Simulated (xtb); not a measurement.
xtb input (GFN1-xTB):

```bash
xtb mol.xyz --gfn 1 --sp --chrg 1 --uhf 1
```
mol.xyz:
```
2

Tl    -0.00000000    -0.00000000    -0.45908937
Cl     0.00000000     0.00000000     2.18742580
```

End of the output:

```
         :::::::::::::::::::::::::::::::::::::::::::::::::::::
         ::                     SUMMARY                     ::
         :::::::::::::::::::::::::::::::::::::::::::::::::::::
         :: total energy              -5.018200177132 Eh    ::
         :: gradient norm              0.006357801167 Eh/a0 ::
         :: HOMO-LUMO gap              6.295539520015 eV    ::
         ::.................................................::
         :: SCC energy                -5.018356280277 Eh    ::
         :: -> electrostatic           0.096728234889 Eh    ::
         :: repulsion energy           0.000565516721 Eh    ::
         :: dispersion energy         -0.000409413575 Eh    ::
         :: halogen bond corr.         0.000000000000 Eh    ::
         :: add. restraining           0.000000000000 Eh    ::
         :: total charge               1.000000000000 e     ::
         :::::::::::::::::::::::::::::::::::::::::::::::::::::

           -------------------------------------------------
          |                Property Printout                |
           -------------------------------------------------

    * Orbital Energies and Occupations

         #    Occupation            Energy/Eh            Energy/eV
      -------------------------------------------------------------
         1        2.0000           -1.0847243             -29.5169
         2        2.0000           -0.7951673             -21.6376
         3        1.9993           -0.6326853             -17.2162
         4        1.9993           -0.6326853             -17.2162
         5        1.0013           -0.6194396             -16.8558 (HOMO)
         6                         -0.3880828             -10.5603 (LUMO)
         7                         -0.3880828             -10.5603
         8                         -0.2628909              -7.1536
         9                         -0.2224657              -6.0536
        10                         -0.2224657              -6.0536
        11                         -0.2173085              -5.9133
        12                         -0.2173085              -5.9133
        13                         -0.1910270              -5.1981
      -------------------------------------------------------------
                  HL-Gap            0.2313568 Eh            6.2955 eV
             Fermi-level           -0.5647471 Eh          -15.3675 eV

  Mulliken/CM5 charges         n(s)   n(p)   n(d)
     1Tl    0.88539  0.89673   1.908  0.207  0.000
     2Cl    0.11461  0.10327   1.970  4.914  0.001

Wiberg/Mayer (AO) data.
largest (>0.10) Wiberg bond orders for each atom

 ---------------------------------------------------------------------------
Note: The following floating-point exceptions are signalling: IEEE_DENORMAL
normal termination of xtb
     #   Z sym  total        # sym  WBO       # sym  WBO       # sym  WBO
 ---------------------------------------------------------------------------
     1  81 Tl   0.530 --     2 Cl   0.530
     2  17 Cl   0.530 --     1 Tl   0.530
 ---------------------------------------------------------------------------

Topologies differ in total number of bonds
Writing topology from bond orders to xtbtopo.mol

 dipole moment from electron density (au)
     X       Y       Z
  -0.0000   0.0000  -0.4818  total (Debye):    1.225

           -------------------------------------------------
          | TOTAL ENERGY               -5.018200177132 Eh   |
          | GRADIENT NORM               0.006357801167 Eh/α |
          | HOMO-LUMO GAP               6.295539520015 eV   |
           -------------------------------------------------

------------------------------------------------------------------------
------------------------------------------------------------------------
 total:
 SCF:
```
